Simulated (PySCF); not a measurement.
Input for PySCF:
```python
from pyscf import gto, scf, dft

mol = gto.Mole()
mol.atom = '''
    O    -0.000000   -0.000000   -0.116636
    H     0.000000    0.000000    0.933091
'''
mol.basis = 'sto-3g'
mol.charge = 1
mol.spin = 2
mol.verbose = 4
mol.build()

mf = dft.UKS(mol)
mf.xc = 'b3lyp'
mf = mf.density_fit(auxbasis='def2-universal-jkfit')
mf.kernel()
```

**Question.** Estimate the Mulliken (on the basis functions themselves) charges in atom order that DF-B3LYP/STO-3G (PySCF) returns for this input.

**Answer.** O1 0.53, H2 0.47

**Question.** Predict the number of basis functions from DF-B3LYP/STO-3G.

**Answer.** 6

**Question.** Give the total energy at the level DF-B3LYP/STO-3G.

**Answer.** -74.2875 Eh

**Question.** Predict the HOMO energy from DF-B3LYP/STO-3G.

**Answer.** -24.44 eV

**Question.** Predict the nuclear repulsion energy from DF-B3LYP/STO-3G.

**Answer.** 4.0329 Eh

These values belong to the state on which the SCF converged, which isn't shown to be the lowest.
